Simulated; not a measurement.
At79+, 6 electrons, occupied as [He] 2s2 2p2.

All-electron calculation, Dirac Kohn-Sham, exchange-only PBE, spin-unpolarised, spherical densities, finite nucleus; open shells fill j = l - 1/2 first; Fermi nuclear charge, rms radius 5.5391 fm. Program: a radial shooting solver on a logarithmic mesh with Libxc functionals.

Energy parts (eV):
total: -324317.95
kinetic: 417874.52
electron-nucleus: -751203.07
Hartree: 12060.48
exchange: -3049.87

Orbitals (lengths in bohr, moments of r in powers of bohr; r(max) is where P^2 peaks; r(90%) holds 90 % of the orbital's charge):
orbital  occ.  eigenvalue (eV)    r(max)  r(90%)  small-component weight
1s1/2       2        -105277.9  0.009292  0.0280                1.06e-01
2s1/2       2        -25823.19   0.05357  0.0967                2.61e-02
2p1/2       2        -25452.08   0.03869  0.0837                2.60e-02
2p3/2       0        -22639.72   0.04638  0.0949                2.30e-02
3s1/2       0        -10916.93    0.1412   0.214                1.09e-02
3p1/2       0        -10797.66    0.1294   0.203                1.09e-02
3p3/2       0        -9982.593    0.1423   0.220                1.00e-02

The highest occupied level is 2p1/2 at -25452 eV. The density falls to 0.001 e/bohr^3 at r = 0.25 bohr. Summed over all electrons, <r^2> = 0.01605 bohr^2, which gives a Langevin (diamagnetic) susceptibility term of -0.0127 x 10^-6 cm^3/mol.

Run time: the calculation behind this took 0.04 s (wall time) on one thread (processor not recorded).
